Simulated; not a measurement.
The numbers below are computed, except where a source is named.
Fe+, 25 electrons, occupied as [Ne] 3s2 3p5.75 3d6 4s1 4p0.25 (fractional occupations, a model configuration).

Code: a radial shooting solver on a logarithmic mesh with Libxc functionals. Model: Dirac Kohn-Sham, LDA (Slater exchange, Perdew-Wang correlation), spin-unpolarised, spherical densities, finite nucleus; open shells fill j = l - 1/2 first; Fermi nuclear charge, rms radius 3.7377 fm.

Energy parts (hartree):
total: -1269.32785
kinetic: 1286.40799
electron-nucleus: -3030.88432
Hartree: 528.10537
exchange-correlation: -52.95690

Orbitals (lengths in bohr, moments of r in powers of bohr):
| orbital | occ. | eigenvalue (hartree) | <r^2> |
|---|---|---|---|
| 1s1/2 | 2 | -257.0057 | 0.004610 |
| 2s1/2 | 2 | -30.45210 | 0.08445 |
| 2p1/2 | 2 | -26.35591 | 0.06723 |
| 2p3/2 | 4 | -25.89811 | 0.06886 |
| 3s1/2 | 2 | -3.83067 | 0.7597 |
| 3p1/2 | 2 | -2.63362 | 0.8521 |
| 3p3/2 | 3.75 | -2.57624 | 0.8711 |
| 3d3/2 | 4 | -0.66848 | 1.531 |
| 3d5/2 | 2 | -0.66258 | 1.547 |
| 4s1/2 | 1 | -0.48822 | 7.980 |
| 4p1/2 | 0.25 | -0.29764 | 12.43 |
| 4p3/2 | 0 | -0.29421 | 12.65 |

The highest occupied level is 4p1/2 at -8.099 eV. The electron density at the nucleus is 1.501e+04 e/bohr^3. Summed over all electrons, <r^2> = 27.39 bohr^2, which gives a Langevin (diamagnetic) susceptibility term of -21.7 x 10^-6 cm^3/mol. The density falls to 0.001 e/bohr^3 at r = 3.99 bohr.

Run on one thread of a shared host, so times are rough (Arm Neoverse N1): 0.14 s of CPU time, 0.14 s wall, 15 iterations on 2259 mesh points.
